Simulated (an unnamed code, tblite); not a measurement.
Forces on cis-[MnF2(acac)2]- (C10H14F2MnO4⁻) at its PBE-D4/def2-SVP geometry. The state is a quintet with charge -1.

The xTB rows come from tblite. Single mean-field runs in def2-TZVP are fitted with def2-universal-jkfit.

GFN1-xTB (tblite), largest force 2.06 eV/Å:

```xyz
31
positions Å, forces eV/Å
C     0.157    1.557    1.132   -0.158   -1.458   -0.542
C    -0.667    2.832    1.046   -0.384    0.420   -0.069
C     1.308    1.532    1.943    0.016    0.019   -0.040
C     2.168    0.398    2.058   -0.633   -0.958   -0.805
C     3.352    0.486    3.018    0.368   -0.097    0.358
C    -2.260   -1.162   -1.273    0.793   -0.333    1.154
C    -3.720   -0.866   -1.612   -0.489    0.149    0.005
C    -1.285   -0.997   -2.301   -0.006   -0.067    0.003
C     0.098   -1.203   -2.121    0.271   -0.312    1.559
C     1.028   -1.051   -3.317    0.407    0.047   -0.344
F    -0.569   -1.062    2.514    0.096   -0.153   -0.248
F     0.246   -3.123    1.085   -0.074    0.193    0.064
Mn   -0.007   -1.374    0.842    0.148    0.311   -0.363
O    -0.299    0.586    0.438    0.695    1.124    1.070
O     2.029   -0.688    1.435    0.635    1.650    0.979
O    -2.025   -1.527   -0.091   -0.810    0.378   -1.852
O     0.688   -1.511   -1.033   -1.049    0.345   -1.229
H    -0.193    3.696    1.551   -0.213   -0.480   -0.263
H    -0.851    3.080   -0.020    0.175   -0.141    0.564
H    -1.661    2.643    1.503    0.587    0.075   -0.193
H     1.560    2.440    2.510   -0.096   -0.438   -0.266
H     3.565    1.517    3.366   -0.151   -0.541   -0.257
H     4.253    0.060    2.532   -0.491    0.280    0.211
H     3.136   -0.149    3.903    0.045    0.369   -0.502
H    -4.016    0.073   -1.097    0.233   -0.496   -0.298
H    -3.909   -0.752   -2.698    0.166   -0.097    0.584
H    -4.362   -1.672   -1.202    0.384    0.388   -0.257
H    -1.634   -0.714   -3.306    0.145   -0.123    0.477
H     0.493   -0.827   -4.260    0.247   -0.120    0.515
H     1.620   -1.981   -3.441   -0.394    0.462    0.080
H     1.756   -0.240   -3.105   -0.463   -0.397   -0.094
```

GFN2-xTB (tblite), largest force 0.91 eV/Å:

```
C 0.335 -0.209 0.259
C -0.452 0.475 0.020
C 0.085 -0.048 -0.269
C -0.362 0.401 -0.061
C 0.334 -0.118 0.471
C 0.546 0.040 -0.152
C -0.507 0.233 0.002
C -0.098 -0.228 0.123
C -0.162 -0.071 0.459
C 0.425 0.126 -0.425
F -0.039 -0.075 0.082
F -0.039 -0.189 0.075
Mn 0.102 0.023 0.012
O 0.470 0.299 0.310
O 0.250 0.575 0.081
O -0.354 -0.004 -0.836
O -0.698 0.147 -0.526
H -0.231 -0.545 -0.285
H 0.164 -0.125 0.583
H 0.585 0.130 -0.206
H -0.140 -0.537 -0.314
H -0.186 -0.597 -0.288
H -0.511 0.291 0.244
H 0.100 0.391 -0.493
H 0.186 -0.523 -0.327
H 0.201 -0.103 0.648
H 0.395 0.432 -0.272
H 0.180 -0.138 0.580
H 0.267 -0.131 0.576
H -0.397 0.499 0.068
H -0.450 -0.423 -0.139
```

PBE-D4/def2-TZVP (unnamed code), largest force 0.78 eV/Å:

```
C 0.216 0.100 0.193
C -0.161 0.131 -0.059
C -0.035 0.008 -0.058
C -0.030 0.188 0.047
C 0.168 -0.060 0.114
C 0.043 0.018 -0.155
C -0.197 0.027 0.022
C 0.056 -0.025 -0.004
C -0.254 0.062 -0.128
C 0.182 -0.004 -0.092
F -0.191 -0.018 0.407
F 0.063 -0.501 0.058
Mn 0.078 0.559 -0.532
O 0.004 0.037 0.054
O 0.064 0.090 0.067
O -0.070 0.013 -0.121
O 0.000 -0.008 -0.013
H -0.096 -0.246 -0.122
H 0.072 -0.054 0.269
H 0.264 0.054 -0.095
H -0.078 -0.269 -0.159
H -0.075 -0.252 -0.107
H -0.230 0.135 0.116
H 0.033 0.176 -0.229
H 0.089 -0.232 -0.146
H 0.077 -0.030 0.273
H 0.174 0.198 -0.125
H 0.102 -0.069 0.294
H 0.109 -0.061 0.265
H -0.173 0.227 0.025
H -0.204 -0.192 -0.061
```

Wall time with 31 atoms in the input: PBE-D4/def2-TZVP single point in the unnamed code, 9.5 s on one NVIDIA H100 GPU, with 2 threads of AMD EPYC 7R13. The hosts and some GPUs were shared, so the times are rough. The unnamed code was a development build.
